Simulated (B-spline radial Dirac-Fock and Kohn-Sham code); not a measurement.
# Cf: eigenvalues, ΔSCF and the reference

System: the free californium atom in the configuration 1s2 2s2 2p6 3s2 3p6 3d10 4s2 4p6 4d10 4f14 5s2 5p6 5d10 5f10 6s2 6p6 6d1 7s1 (not the ground configuration).

The density-functional columns are spherical, spin-unpolarised Dirac-Kohn-Sham results without Breit or QED terms: −ε is minus the orbital energy of the initial state and ΔSCF the difference of two total energies. The reference in the last column comes from multi-electron Dirac-Fock with separately optimised hole states, Breit and Lamb-shift corrections added in first order. All numbers are from a radial atomic solver, in eV; a selection of levels is shown. For the 1s level of heavy atoms much of the gap between ΔSCF and the reference is the Breit and QED part, -921.6 eV here; for other levels the error of the functional can be larger.

```
     level    LDA −ε  LDA ΔSCF  Dirac-Fock
    K (1s)  135009.9  135864.4    134938.6
   L1 (2s)   25841.8   26005.1     26022.7
L2 (2p1/2)   25016.5   25234.3     25111.0
L3 (2p3/2)   19756.1   19916.4     19908.8
   M1 (3s)    6651.9    6698.7      6771.6
M2 (3p1/2)    6265.7    6317.3      6357.5
M3 (3p3/2)    5033.9    5076.1      5129.3
M4 (3d3/2)    4419.5    4471.7      4489.3
M5 (3d5/2)    4178.9    4228.1      4252.4
   N1 (4s)    1753.7    1772.4      1824.1
N2 (4p1/2)    1574.5    1593.4      1633.2
N3 (4p3/2)    1243.0    1259.4      1300.1
N4 (4d3/2)     957.7     974.4       999.2
N5 (4d5/2)     898.1     914.3       939.4
N6 (4f5/2)     521.9     539.1       541.4
N7 (4f7/2)     505.6     522.5       525.5
   O1 (5s)     399.3     407.5       424.9
O2 (5p1/2)     325.9     333.9       345.6
O3 (5p3/2)     241.1     248.3       262.6
O4 (5d3/2)     133.3     140.0       144.4
O5 (5d5/2)     120.7     127.2       131.9
 O6,7 (5f)      3.91      9.07        5.65
P2 (6p1/2)     34.19     38.88       37.70
P3 (6p3/2)     21.25     25.51       24.40
 P4,5 (6d)      0.99      3.67        2.50
   Q1 (7s)      4.20      6.60        5.29
```

Values without a named source are computed, but for edge energies of neutral atoms, which are taken from tables.
